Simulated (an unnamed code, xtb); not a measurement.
One start, two levels: TiCl4 (intended: SMILES [Cl][Ti]([Cl])([Cl])[Cl]), every atom displaced at random, sigma 0.20 A.

```xyz
5

Ti    -0.1662    -0.1270    -0.1332
Cl     0.1285     0.3775    -2.0421
Cl     0.1628     1.7238     0.9892
Cl    -1.5754    -0.8836     0.5252
Cl     1.4504    -1.0906     0.6608
```
Charge 0, spin multiplicity 1.

With GFN2-xTB in xtb 6.7.1 the first stationary point (minimum) lies 59.9 kcal/mol below the start; the intended bonds are there; point group Td.

Task: What does PBE0/def2-TZVP, restricted (unnamed code) give from the same start?

Result: The same connectivity: the first stationary point (minimum) lies 96.4 kcal/mol below the start; the intended bonds are there; point group Td.
Bond lengths (Å): Ti1–Cl2 2.163, Ti1–Cl3 2.163, Ti1–Cl4 2.163, Ti1–Cl5 2.163; angles (°): Cl2–Ti1–Cl3 109.5, Cl2–Ti1–Cl4 109.5, Cl2–Ti1–Cl5 109.5, Cl3–Ti1–Cl4 109.5, Cl3–Ti1–Cl5 109.5, Cl4–Ti1–Cl5 109.5.  Bonds are judged by distance (1.2 times the sum of covalent radii, 1.32 for bridging hydrogen, 1.5 where pieces are held stiffly; atoms across a flat four-ring of two O, N, S or halogen bridges, and doubly bridged s-block atoms, are not joined).
